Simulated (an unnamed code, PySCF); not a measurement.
H3ISiSn (SMILES [SiH3][Sn][I]), singlet, at a GFN2-xTB geometry (such geometries of metal compounds can be far from the true shape) (all electrons, no relativity), with bond 6-3 at 1.8 times its length. Base run: PySCF with CASSCF(4,5)/STO-3G.

PySCF was given this input:
```python
from pyscf import gto, scf, mcscf
import numpy

mol = gto.M(
    atom='''
Sn   -0.306027    0.519407    1.056134
I     0.282020   -1.360482   -0.814156
Si    0.008612    2.627996   -0.506581
H    -0.234654    3.914555    0.175300
H    -0.894718    2.660149   -1.670265
H     2.446746    2.881054   -1.519574
''',
    basis='sto-3g',
    charge=0,
    spin=0,
    verbose=4,
)

mf = scf.RHF(mol)
mf.kernel()
mc = mcscf.CASSCF(mf, 5, 4)
mc.fix_spin_(ss=0.0)
mc.kernel()
occ = numpy.linalg.eigvalsh(mc.fcisolver.make_rdm1(mc.ci, mc.ncas, mc.nelecas))[::-1]
ss = mc.fcisolver.spin_square(mc.ci, mc.ncas, mc.nelecas)[0]
print('natural occupations', occ.round(4), ' <S^2>', round(ss, 4))
```

Programs used: unnamed code, PySCF; a row that names a program was run with it.

Variants of this job, named by their change:

```csv
change,ΔE vs base (mEh),natural occupations,<S^2> of the state,outcome
base,0.000,1.92 1.56 0.44 0.06 0.01,0.00,converged
correction = SC-NEVPT2,-47.884,1.92 1.56 0.44 0.06 0.01,0.00,converged
orbitals = fixed (CASCI),(withheld),(withheld),0.00,converged
"active space = 10 electrons, 9 orbitals",(withheld),(withheld),0.00,converged
"active space = 6 electrons, 4 orbitals",-,-,-,not converged
"code = unnamed; correction = SC-NEVPT2, all electrons",-47.863,-,-,converged
code = unnamed,0.011,-,-,converged
start = MP2 natural orbitals,0.000,1.92 1.56 0.44 0.06 0.01,0.00,converged
"active space = 6 electrons, 6 orbitals",(withheld),(withheld),0.00,converged
conv_tol = 1e-5,0.000,1.92 1.56 0.44 0.07 0.01,0.00,converged
solver = newton,0.000,1.92 1.56 0.44 0.06 0.01,0.00,converged
```

Some entries are withheld; supply them.


- orbitals = fixed (CASCI), ΔE vs base (mEh): 20.985
- orbitals = fixed (CASCI), natural occupations: 1.95 1.57 0.43 0.05 0.01
- active space = 10 electrons, 9 orbitals, ΔE vs base (mEh): -25.678
- active space = 10 electrons, 9 orbitals, natural occupations: 1.99 1.98 1.97 1.91 1.54 0.46 0.08 0.03 0.03
- active space = 6 electrons, 6 orbitals, ΔE vs base (mEh): -10.557
- active space = 6 electrons, 6 orbitals, natural occupations: 1.97 1.92 1.54 0.46 0.08 0.03

Active orbitals are taken around the Fermi level unless the row says otherwise; CASSCF can end in different local minima, and two programs can end on different orbitals. State-averaged rows give the lowest state.
